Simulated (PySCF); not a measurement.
Screening by computed properties: pick the candidate that meets the target.

All species are isolated and taken at one optimised geometry (atoms past krypton carry core potentials, spin–orbit coupling is left out). Electronic properties by PySCF.

Dipoles, sizes and rotational constants follow the conformer. The torsions of the flexible species, by atom-mapped SMILES:
- `[O:1]=[C:2]1[CH:3]=[CH:4][C:5]([O:6][SiH3:7])=[CH:8][C:9]1=[O:10]`: C4–C5–O6–Si7 179°

The conformers of `N#C[C@H]1C=C[CH2][GeH2]1` aren't listed.

(1) Wanted: HOMO energy above -8.6 eV (CAM-B3LYP/def2-SVPD) and lowest singlet excitation below 5.7 eV (TDDFT CAM-B3LYP/def2-SVPD), at PBE0-D3(BJ)/def2-SVP geometries. Which candidate meets both?
A. `C#[C][GeH2][SiH3]`
B. `[H][Sn]([CH3])([CH3])[c]1ccccc1`
C. `[C@@H]1(C#N)[GeH2][CH2]C=C1`
D. `O=C1C=CC(O[SiH3])=CC1=O`

(2) Wanted: lowest triplet excitation (Tamm–Dancoff) between 3 eV and 4.6 eV (TDA CAM-B3LYP/def2-SVPD) and static isotropic polarisability below 120 au (CAM-B3LYP/def2-SVPD), at PBE0-D3(BJ)/def2-SVP geometries. Which candidate meets both?
A. `C#[C][GeH2][SiH3]`
B. `[C@@H]1(C#N)[GeH2][CH2]C=C1`
C. `O=C1C=CC(O[SiH3])=CC1=O`
D. `[H][Sn]([CH3])([CH3])[c]1ccccc1`

Answers

(1) B. Computed values:
| species | HOMO energy | lowest singlet excitation |
| --- | --- | --- |
| [C@@H]1(C#N)[GeH2][CH2]C=C1 | -9.17 eV | 6.84 eV |
| C#[C][GeH2][SiH3] | -9.06 eV | 6.03 eV |
| O=C1C=CC(O[SiH3])=CC1=O | -8.76 eV | 2.26 eV |
| [H][Sn]([CH3])([CH3])[c]1ccccc1 | -8.35 eV | 5.40 eV |

(2) B. Computed values:
```csv
species,lowest triplet excitation (Tamm–Dancoff),static isotropic polarisability
O=C1C=CC(O[SiH3])=CC1=O,1.81 eV,106.1 au
[H][Sn]([CH3])([CH3])[c]1ccccc1,4.06 eV,134.1 au
[C@@H]1(C#N)[GeH2][CH2]C=C1,4.32 eV,88.3 au
C#[C][GeH2][SiH3],4.97 eV,84.5 au
```

Cost: 4 timed runs behind this (TDDFT CAM-B3LYP/def2-SVPD; inputs of 10 to 21 atoms) took 31 s to 14 min of wall time each, on one thread of Arm Neoverse N1 or Arm Neoverse V1 (where recorded). Some hosts were shared, so the times are rough.
